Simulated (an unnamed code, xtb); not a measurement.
One start relaxed at several levels (xtb for GFN2-xTB, else the unnamed code in def2-TZVP; correlated levels with the program's default frozen cores; the unnamed code runs restricted): SiH2(Me)2 (intended: SMILES C[SiH2]C), positions of Si1 and C3 exchanged.

```xyz
11

Si     0.3193    -0.8218     1.3190
C     -0.6614     1.1543    -0.8630
C      0.3969    -0.3853    -0.5278
H      1.7903    -0.1175    -0.9115
H     -0.1126    -1.5137    -1.3209
H     -1.7011     0.9901    -0.5930
H     -0.6362     1.4241    -1.9147
H     -0.3083     2.0122    -0.2969
H      0.9089    -1.7077     1.5348
H     -0.6999    -1.0209     1.6386
H      0.7042    -0.0139     1.9354
```
Charge 0, spin multiplicity 1.

MP2 started from a stationary point reached with PBE0/def2-TZVP. Bonds are judged by distance (1.2 times the sum of covalent radii, 1.32 for bridging hydrogen, 1.5 where pieces are held stiffly; atoms across a flat four-ring of two O, N, S or halogen bridges, and doubly bridged s-block atoms, are not joined).

```tsv
level	first stationary point	lowering from it (kcal/mol)	final structure	point group	C–C bonds (Å)	C–Si bonds (Å)	C–H bonds (Å)	lowest mode (cm⁻¹)	rough cost (core-s, shared machine)
GFN2-xTB	minimum	0.0	CC[SiH3]	Cs	1.525	1.902	1.088 to 1.092	119	-
PBE	minimum	0.0	CC[SiH3]	Cs	1.535	1.890	1.100 to 1.103	138	70
PBE0	minimum	0.0	CC[SiH3]	Cs	1.526	1.877	1.093 to 1.095	141	90
MP2	minimum	0.0	CC[SiH3]	Cs	___	___	___	___	200 (from a pre-relaxed start)
```

Problem. Estimate the withheld MP2 entries.

Solution. 
- MP2, C–C bonds (Å): 1.532
- MP2, C–Si bonds (Å): 1.878
- MP2, C–H bonds (Å): 1.091 to 1.094
- MP2, lowest mode (cm⁻¹): 149

GFN2-xTB: The intended structure (SMILES C[SiH2]C) lies 3.34 kcal/mol higher at this level.
PBE: Another start of this set ends 12.5 kcal/mol lower at this level (the intended structure, SMILES C[SiH2]C; C2v).
PBE0, MP2: Another start of this set ends 12.6 kcal/mol lower at this level (the intended structure, SMILES C[SiH2]C; C2v).
